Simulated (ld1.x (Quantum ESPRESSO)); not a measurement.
# americium: TM pseudisation with PBE, fully relativistic reference atom.

* Element: Am (Z = 95)
* Generator: ld1.x (Quantum ESPRESSO) 7.5
* Type: norm-conserving Troullier–Martins (Kleinman–Bylander form)
* Functional: PBE
* Relativity: fully relativistic
* Frozen core: [Xe] 4f14 5d10
* Valence charge: 17
* Reference configuration: 5f7 6s2 6p6 6d0 7s1 7p1
* Partial waves: 6s (bound): rc 1.35 bohr; 6p (bound): rc 2.30 bohr; 6d (bound, empty): rc 3.80 bohr; 5f (bound): rc 1.10 bohr
* Local potential: all-electron potential smoothed inside 2.45 bohr (lloc = -2)
* Core correction: Bessel-smoothed model core, default radius (core density twice the valence density)

Open shells are filled in proportion to 2j + 1 (rel_dist='average').

Occupied shells without a wave of their own: 7p, 7s. They enter only through the test configuration that unscreens the potential, and ld1.x also counts them in the model core charge.

All-electron outer shells of the reference configuration (PBE, scalar-relativistic, ld1.x):

```
shell  level (eV)  outermost node (bohr)  outermost maximum (bohr)
   5p     -234.33                   0.39                      0.67
   5d     -112.73                   0.41                      0.75
   6s      -52.46                   0.73                      1.26
   6p      -24.49                   0.83                      1.52
   7s       -4.86                   1.65                      3.35
   5f       -4.12                   0.41                      0.96
   6d       -2.34                   1.01                      2.36
   7p       -1.67                   2.13                      5.00
```

Calculated quality:

* Configuration tests: 1 of 7 tests not solved or not reliable

An occupied level of the Bessel-basis test differs from the generator's by 0.05 Ry, so cutoffs and ghosts were not judged. The potential misses its own reference levels by up to 0.5 eV. ld1.x takes every shell without a wave as core, so the model core holds the 7p, 7s electrons as well and exchange and correlation see them twice. This cancels in the reference configuration, but the file is broken for other ones, and its errors say nothing about a proper core correction.

Generation and tests took about 4.1 s on one core of a shared server CPU.
